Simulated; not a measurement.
Reactions of `C[O][AlH][SH]`.

Program: an electronic-structure code. Geometries: PBE0-D4/def2-TZVP. ΔE: electronic, gas phase. CBS: MP2 limit from def2 TZ/QZ plus the TZ coupled-cluster correction, frozen cores. This one scheme is used for every species, atoms too. No spin–orbit coupling; open shells (•) take unrestricted orbitals. Each species was taken in one conformer, which may not be the lowest. Close contacts that the SMILES don't draw, and that count in the energies: Al···Cl 2.52 Å in `[SiH3][CH](Cl)[AlH][SH]`; Cl···Al 2.55 Å in `C[O][AlH][CH2]Cl`.

(1) Order these by ΔE at CCSD(T)/CBS, lowest first. (An estimate is asked.)
A. `C[O][AlH][SH]` + H• → `C[O][Al][SH]`• + H₂
B. `C[O][AlH][SH]` + `F[SiH2]NC[SiH3]` → `[SiH3]C[NH][AlH][SH]` + `CO[SiH2]F`
C. `C[O][AlH][SH]` + `S[SiH2]C1=CC1` → `C[O][AlH][SiH2]S` + `SC1=CC1`
D. `C[O][AlH][SH]` + `[SiH3]S` → `[SiH3][S][AlH][SH]` + CH₃OH
E. `C[O][AlH][SH]` + `NN` → `CNN` + `[OH][AlH][SH]`
F. `C[O][AlH][SH]` + `CNC` → `C[N](C)[AlH][SH]` + CH₃OH
G. `C[O][AlH][SH]` + `FC([SiH3])CCl` → `C[O][AlH][CH2]Cl` + `FC([SiH3])S`
H. `C[O][AlH][SH]` + `CBC([SiH3])Cl` → `[SiH3][CH](Cl)[AlH][SH]` + `CBOC`

Largest T1 diagnostic: 0.014, for `C[O][Al][SH]`•.

## Answers

(1) A (-21.2 kcal/mol), E (-8.9 kcal/mol), H (-3.1 kcal/mol), B (-0.6 kcal/mol), D (+2.6 kcal/mol), F (+10.7 kcal/mol), G (+30.1 kcal/mol), C (+40.3 kcal/mol).

Wall-clock times of runs on species here (2 to 13 atoms): PBE0-D4/def2-TZVP relaxation (23 runs), 0.15 s to 2.6 min each on 2 to 4 threads, plus one NVIDIA H100 GPU for one of the runs; PBE0-D4/def2-TZVP vibrational analysis (16 runs), 0.15 s to 4 min each on 2 to 4 threads. They ran on various AMD EPYC, Arm Neoverse and Intel Xeon processors (where recorded). Some hosts and some GPUs were shared, and the program was a development build.
